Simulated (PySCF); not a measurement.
C₂H₅FO₂Si, SMILES FC1([SiH3])OCO1.

Geometry: B3LYP-D3(BJ)/def2-SVP. The structure was generated by enumeration, and PubChem lists no compound with its InChIKey, so it may never have been made.

The numbers are results of PBE/def2-TZVP (PySCF), not measurements.

Symmetry labels are those of the subgroup Cs that the program uses (full group Cs).

Problem. List the valence orbital energies around the gap with their symmetry. (An estimate is asked for; the answer gives what the named calculation found.)

Solution. 
```csv
orbital,symmetry,energy (eV)
HOMO−7,A',-10.92
HOMO−6,A",-10.07
HOMO−5,A',-8.86
HOMO−4,A",-8.81
HOMO−3,A",-8.35
HOMO−2,A',-8.26
HOMO−1,A",-7.66
HOMO,A',-6.57
LUMO,A",-0.66
LUMO+1,A',-0.43
LUMO+2,A',0.26
LUMO+3,A',0.78
```
